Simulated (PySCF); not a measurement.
C2H3ClF2Si, SMILES F/C=C\[Si@H](F)Cl.

The structure is a stationary point at PBE-D3(BJ)/def2-SVP. The structure was generated by enumeration; whether it is a known compound was not checked. Other conformers were not sampled.

Two levels are set side by side: TDDFT-PBE/def2-SVPD (PySCF) and TDDFT-LC-ωPBE/def2-SVPD (PySCF). Vertical, same geometry. The lowest singlet is HOMO−1→LUMO 94 % with PBE and HOMO→LUMO 96 % with the other functional; states are paired by order. Differences are taken from unrounded values.

```
quantity                               TDDFT-LC-ωPBE
-------------------------------------  -------------
lowest singlet excitation (eV)                  6.92
lowest triplet excitation (TDA) (eV)            3.91
first bright state (f over 0.05) (eV)           6.92
its oscillator strength                         0.37
```

Task: What does TDDFT-PBE give, and how far is it from TDDFT-LC-ωPBE? (Estimate from the structure and the level; the computed values follow.)

Result: 
| quantity | TDDFT-PBE | TDDFT-PBE minus TDDFT-LC-ωPBE |
|---|---|---|
| lowest singlet excitation (eV) | 5.66 | -1.26 |
| lowest triplet excitation (TDA) (eV) | 4.13 | 0.22 |
| first bright state (f over 0.05) (eV) | 6.03 | -0.89 |
| its oscillator strength | 0.12 | -0.26 |

Functionals without exact exchange tend to place singlet excitations lower, as here. Differences between two approximate levels are no errors against the true value.

Rough cost on one machine, each run with all the roots and properties that it gave: TDDFT-LC-ωPBE against TDDFT-PBE about 7 times.
